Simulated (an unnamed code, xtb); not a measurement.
One start relaxed at several levels (xtb for GFN2-xTB, else the unnamed code in def2-TZVP with def2 ECPs; the unnamed code runs unrestricted): [Ta(O)F3]+ (intended: bonds Ta1–O2, Ta1–F3, Ta1–F4, Ta1–F5), every atom displaced at random, sigma 0.30 A.

```xyz
5

Ta    -0.0088     0.0304     0.0712
O     -1.1589     0.1223    -1.3201
F      1.4606     1.3769    -0.4295
F      1.0317    -1.5573     0.3564
F     -1.3247     0.0276     1.3220
```
Charge +1, spin multiplicity 2.

Saddle points are followed down their imaginary modes. Bonds are judged by distance (1.2 times the sum of covalent radii, 1.32 for bridging hydrogen, 1.5 where pieces are held stiffly; atoms across a flat four-ring of two O, N, S or halogen bridges, and doubly bridged s-block atoms, are not joined).

The multiplicity alone is fixed; the levels may sit in different spatial states.

```csv
level,first stationary point,lowering from it (kcal/mol),final structure,point group,F–Ta bonds (Å),O–Ta bonds (Å),lowest mode (cm⁻¹),"rough cost (core-s, shared machine)"
GFN2-xTB,minimum,0.0,same bonds,C3v,1.802,1.797,112,-
PBE,saddle of unresolved order (runs that reach this point disagree; here 55i cm⁻¹),0.0,same bonds,Cs,1.824 to 1.825,1.894,61,600
PBE0,very flat minimum (lowest mode 14 cm⁻¹; its symmetry is not resolved),0.0,same bonds,C1,1.803 to 1.806,1.886,14,500
```

Spin–orbit coupling is left out, which matters for heavy atoms. The multiplicity was held at 2; other spin states were not compared, and one may lie lower.
GFN2-xTB: This xTB method has no spin polarisation; the multiplicity only sets the occupations.
PBE, PBE0: At the end point <S²> = 0.75.
